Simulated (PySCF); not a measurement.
## Heavy-atom effects in `[CH3][Sn]([CH3])([CH3])[c]1cccnc1`, C$_{8}$H$_{13}$NSn

Molfile (atoms numbered from 1):
```
C8H13NSn
     RDKit          3D

 23 23  0  0  0  0  0  0  0  0999 V2000
   -1.6775    2.0984    0.4735 C   0  0  0  0  0  0  0  0  0  0  0  0
   -1.2145    0.0476    0.0083 Sn  0  0  0  0  0  4  0  0  0  0  0  0
   -1.9424   -0.4507   -1.9564 C   0  0  0  0  0  0  0  0  0  0  0  0
   -2.0388   -1.3029    1.4671 C   0  0  0  0  0  0  0  0  0  0  0  0
    0.9320   -0.1548    0.0312 C   0  0  0  0  0  0  0  0  0  0  0  0
    1.7862    0.9193   -0.2459 C   0  0  0  0  0  0  0  0  0  0  0  0
    3.1659    0.7279   -0.2228 C   0  0  0  0  0  0  0  0  0  0  0  0
    3.6517   -0.5437    0.0797 C   0  0  0  0  0  0  0  0  0  0  0  0
    2.8633   -1.5804    0.3500 N   0  0  0  0  0  0  0  0  0  0  0  0
    1.5473   -1.3805    0.3245 C   0  0  0  0  0  0  0  0  0  0  0  0
   -1.3144    2.7645   -0.3229 H   0  0  0  0  0  0  0  0  0  0  0  0
   -2.7655    2.2302    0.5643 H   0  0  0  0  0  0  0  0  0  0  0  0
   -1.2064    2.3929    1.4224 H   0  0  0  0  0  0  0  0  0  0  0  0
   -1.5126    0.2314   -2.7040 H   0  0  0  0  0  0  0  0  0  0  0  0
   -1.6532   -1.4796   -2.2148 H   0  0  0  0  0  0  0  0  0  0  0  0
   -3.0386   -0.3711   -1.9930 H   0  0  0  0  0  0  0  0  0  0  0  0
   -1.8249   -2.3450    1.1884 H   0  0  0  0  0  0  0  0  0  0  0  0
   -3.1296   -1.1756    1.5255 H   0  0  0  0  0  0  0  0  0  0  0  0
   -1.6050   -1.1073    2.4581 H   0  0  0  0  0  0  0  0  0  0  0  0
    1.3827    1.9107   -0.4767 H   0  0  0  0  0  0  0  0  0  0  0  0
    3.8561    1.5481   -0.4340 H   0  0  0  0  0  0  0  0  0  0  0  0
    4.7320   -0.7303    0.1071 H   0  0  0  0  0  0  0  0  0  0  0  0
    0.9349   -2.2617    0.5593 H   0  0  0  0  0  0  0  0  0  0  0  0
  1  2  1  0
  2  3  1  0
  2  4  1  0
  2  5  1  0
  5  6  1  0
  6  7  2  0
  7  8  1  0
  8  9  2  0
  9 10  1  0
 10  5  2  0
  1 11  1  0
  1 12  1  0
  1 13  1  0
  3 14  1  0
  3 15  1  0
  3 16  1  0
  4 17  1  0
  4 18  1  0
  4 19  1  0
  6 20  1  0
  7 21  1  0
  8 22  1  0
 10 23  1  0
M  END
```

Method: GIAO shieldings at PBE/pcSseg-1 (x2c-TZVPall-2c with s functions decontracted on Sn), gas phase, finite nuclei, PBE0-D3(BJ)/def2-SVP geometry; PySCF integrals, density fitting.

Equivalent atoms are averaged.

Isotropic shieldings, spin-free X2C:
| atoms | σ (ppm) |
| --- | --- |
| Sn2 | 2455 |
| N9 | -93.5 |
| C1/C3/C4 | 187.7 |
| C5 | 35.2 |
| C6 | 35.3 |
| C7 | 52.8 |
| C8 | 27.0 |
| C10 | 21.2 |
| H11/H12/H13/H14/H15/H16/H17/H18/H19 | 30.94 |
| H20 | 23.55 |
| H21 | 24.18 |
| H22 | 22.57 |
| H23 | 22.43 |

(1) Give the shieldings of the two-component calculation and the changes.

(2) How much does spin–orbit coupling lower the total energy, and what happens to the HOMO–LUMO gap?

Results:

(1) 
```tsv
atoms	place against the nearest atom past Zn	spin change	σ, full (ppm)
Sn2	itself	+799	3254
N9	3 bonds away	+1.0	-92.5
C1/C3/C4	bonded	+1.4	189.1
C5	bonded	+1.3	36.5
C6	2 bonds away	-0.3	35.1
C7	3 bonds away	+0.2	52.9
C8	4 bonds away	+0.4	27.5
C10	2 bonds away	-0.3	20.9
H11/H12/H13/H14/H15/H16/H17/H18/H19	2 bonds away	-0.16	30.79
H20	3 bonds away	-0.01	23.53
H21	4 bonds away	-0.02	24.16
H22	5 bonds away	-0.02	22.55
H23	3 bonds away	-0.04	22.39
```

Spin change: spin–orbit X2C less spin-free X2C; at a heavy nucleus it also holds the spin-dependent field terms, which shield all compounds of the element alike (a few ppm at F already). Among H and C the largest spin change is at C1/C3/C4 (bonded): shielded by 1.4 ppm, so its chemical shift falls against a spin-free estimate.

(2) With screened-nuclear spin–orbit coupling the energy falls by 22.6 eV, nearly all of it in the cores of the heavy atoms; the gap goes from 3.90 to 3.89 eV.

Timing: of two timed runs behind this (inputs of 23 atoms), the shorter took 67 s of wall time and the longer 3.2 min, on one thread of Arm Neoverse V2. The hosts were shared, so the times are rough.
